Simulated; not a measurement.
Ce XIV, 45 electrons, occupied as [Kr] 4d9. Method: scalar-relativistic Kohn-Sham, exchange-only B88, spin-polarised, spherical densities, finite nucleus; open shells are filled with parallel spins first (spin-orbit coupling, left out, can overturn this in heavy ions); Fermi nuclear charge, rms radius 4.8771 fm; computed with a radial shooting solver on a logarithmic mesh with Libxc functionals.

Radial electron density D(r) = 4 pi r^2 rho(r):

r (bohr)  D(r) (e/bohr)   spin D(r)
0.0022            10.06  -0.0000444
0.002865          15.02  -0.0000659
0.003761          22.15  -0.0000965
0.004897          31.30   -0.000135
0.006377          42.53   -0.000181
0.00837           55.31   -0.000230
0.0109            66.83   -0.000265
0.01419           74.56   -0.000258
0.01863           75.98   -0.000102
0.02426           71.54    0.000569
0.03158           67.04     0.00311
0.04146           71.21      0.0123
0.05398           85.97      0.0397
0.07085           99.41       0.112
0.09226           94.48       0.255
0.1201            77.75       0.458
0.1577            75.25       0.596
0.2053            85.67       0.447
0.2674            73.63      0.0790
0.3509            40.71       0.109
0.457             29.88       0.953
0.595             34.50        1.76
0.781             24.55        1.47
1.017             8.778       0.605
1.335             1.375       0.108
1.738           0.09103     0.00778
2.263          0.001910    0.000166

D(r) has 4 maxima, at r = 0.0172, 0.0761, 0.214, 0.595 bohr, and minima at 0.0331, 0.141, 0.439 bohr, inside which lie 1.97, 11.16, 28.97 electrons.

Timing: the calculation behind this took 0.19 s on one thread (processor not recorded).
